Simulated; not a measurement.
Values are calculated unless marked as measured or tabulated.
Ir, 77 electrons, occupied as [Kr] 4d10 4f14 5s2 5p5.75 5d7.25 6s2 (fractional occupations, a model configuration). Level of theory: Dirac Kohn-Sham, PBE, spin-unpolarised, spherical densities, point nucleus; open shells fill j = l - 1/2 first (a radial shooting solver on a logarithmic mesh with Libxc functionals).

Radial electron density D(r) = 4 pi r^2 rho(r):

r (bohr),D(r) (e/bohr)
0.0008972,8.058
0.001246,13.13
0.001715,20.73
0.002362,31.83
0.003279,47.52
0.004516,66.67
0.006219,87.22
0.008633,104.3
0.01189,110.7
0.01637,105.1
0.02273,97.82
0.0313,107.8
0.04345,134.1
0.05983,139.9
0.0824,116.5
0.1144,117.6
0.1575,130.9
0.2169,90.87
0.3011,72.42
0.4147,82.90
0.5711,50.85
0.7928,24.39
1.092,16.28
1.503,8.728
2.087,3.861
2.874,1.638
3.958,0.4945
5.495,0.07851
7.567,0.005523
10.42,0.0001193

D(r) has 4 maxima, at r = 0.0118, 0.0535, 0.149, 0.392 bohr, and minima at 0.0231, 0.0959, 0.278 bohr, inside which lie 2.02, 11.05, 30.05 electrons.

Run time: the run behind this took 0.34 s of wall time on one thread (processor not recorded).
